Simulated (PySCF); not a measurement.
# Calculated properties of `[GaH3-][n+]1ccc(C2CC2)cc1`

Species: C8H12GaN.
Cartesian coordinates in Å at the PBE0-D3(BJ)/def2-SVP level; atoms count from 1:
```
atom  x, y, z in Å
Ga1    4.0715   -0.1243   -0.8168
N2     2.0029   -0.1832   -0.3745
C3     1.1477    0.6230   -1.0120
C4    -0.2078    0.6461   -0.7252
C5    -0.7237   -0.2011    0.2664
C6    -2.1565   -0.2354    0.6248
C7    -3.2195   -0.0453   -0.4323
C8    -2.9953    1.0205    0.5796
C9     0.1903   -1.0380    0.9191
C10    1.5323   -1.0006    0.5714
H11    4.4240   -1.6412   -0.5180
H12    4.5614    0.9477    0.2432
H13    3.9739    0.3520   -2.3266
H14    1.5803    1.2651   -1.7840
H15   -0.8524    1.3276   -1.2837
H16   -2.3932   -0.9427    1.4240
H17   -2.8765    0.1242   -1.4567
H18   -4.1163   -0.6650   -0.3563
H19   -3.7330    1.1540    1.3746
H20   -2.4979    1.9436    0.2695
H21   -0.1447   -1.7245    1.6990
H22    2.2683   -1.6475    1.0569
```

Some functional groups and rings: cyclopropane ring.

From PBE0-D3(BJ)/def2-SVP geometry optimisation, gas phase (PySCF):

- Rotational constants A, B, C: 3.908, 0.352, 0.333 GHz

**B3LYP/def2-SVPD ground state, ΔSCF and vertical TDDFT (core frozen in the response) (PySCF)**

* Dipole moment: 8.19 D
* HOMO energy: -6.82 eV
* LUMO energy: -1.95 eV
* HOMO–LUMO gap: 4.87 eV
* Lowest singlet excitation: 4.21 eV (295 nm, f = 0.066)
* Strongest line among the 10 lowest singlet transitions: S7 at 5.66 eV (219 nm, f = 0.229)
* Lowest triplet excitation (Tamm–Dancoff): 3.87 eV
* Static isotropic polarisability: 137.2 au
* Vertical ionisation energy: 8.83 eV
* Vertical electron affinity: 0.18 eV
* Electronic spatial extent ⟨r²⟩ about the centre of nuclear charge: 3110 bohr²

From B3LYP/pcSseg-1 ground state and GIAO shieldings, non-relativistic (PySCF):

- 13C chemical shifts (computed TMS as zero) by class: 166.2 (C5), 154.6 (C3/C10), 125.8 (C4/C9), 18.1 (C6), 17.1 (C7/C8) ppm
- 1H chemical shifts (computed TMS as zero) by class: 8.55 (H14/H22), 6.83 (H15/H21), 4.62 (H11/H12/H13), 1.58 (H16), 1.32 (H18/H19), 0.83 (H17/H20) ppm
- Isotropic shieldings of nuclei other than C and H, by class: -31 (N2), 1474 (Ga1) ppm

Monoisotopic mass from the formula: 191.0225 u.

The largest Löwdin shares of the LUMO are 0.23 on C5, 0.20 on N2, 0.14 on C10 and 0.10 on C4. S1 lies 0.66 eV below the HOMO–LUMO gap; its leading configuration is HOMO→LUMO, weight 0.99. The ΔSCF ionisation energy exceeds −ε(HOMO) by 2.01 eV with B3LYP. The polarisability is 20.33 Å³ as a volume (1 au = 0.148185 Å³), or 1.40 au for each of the 98 electrons. The rotational constants make it an asymmetric top with κ = (2B − A − C)/(A − C) = -0.99, nearer the prolate limit (−1).

The calculation is non-relativistic and has no spin–orbit coupling, an omission that weighs most on gallium. Atoms bound to Ga lack the heavy atom's spin–orbit term in their shielding, so their NMR values are less reliable. NMR classes are plain means over equivalent atoms (diastereotopic ones count apart unless rotation or inversion swaps them), as if these changed places fast; in this geometry the members of some classes differ.

For the TDDFT job (B3LYP/def2-SVPD), time: 9.3 min (grids of density and orbitals included); peak memory 1.5 GiB. Hardware: Arm Neoverse V2, one thread, no GPU (shared host).

One conformer stands for the species.
